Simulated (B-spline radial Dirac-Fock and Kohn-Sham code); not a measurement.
Binding energies of Md⁵³⁺ at several levels of theory

System: Md⁵³⁺ in the configuration 1s2 2s2 2p6 3s2 3p6 3d10 4s2 4p6 4d10 4f2.

The density-functional columns are spherical, spin-unpolarised Dirac-Kohn-Sham results without Breit or QED terms: −ε is minus the orbital energy of the initial state and ΔSCF the difference of two total energies. The reference in the last column comes from Dirac-Fock (average of configuration) total-energy differences with a finite nucleus, the Breit interaction including its frequency dependence, and self-energy and vacuum-polarisation corrections. All numbers are from a radial atomic solver, in eV; a selection of levels is shown. For the 1s level of heavy atoms much of the gap between ΔSCF and the reference is the Breit and QED part, -1029.0 eV here; for other levels the error of the functional can be larger.

```
level    LDA −ε  LDA ΔSCF  Dirac-Fock
    K  148310.7  149250.2    148211.3
   L1   30865.2   31075.0     31079.0
   L2   30001.6   30270.9     30120.7
   L3   23848.1   24051.1     24037.2
   M1    9929.8   10012.2     10077.2
   M2    9529.2    9617.5      9645.8
   M3    8055.7    8131.9      8174.3
   M4    7431.4    7519.8      7523.2
   M5    7149.4    7234.1      7245.1
   N1    4327.7    4371.0      4406.1
   N2    4143.6    4187.6      4206.2
   N3    3679.1    3718.8      3743.3
   N4    3395.1    3436.4      3435.2
   N5    3306.9    3347.1      3348.4
 N6,7    2948.4    2992.6      2989.0
```

Values without a named source are computed, but for edge energies of neutral atoms, which are taken from tables.
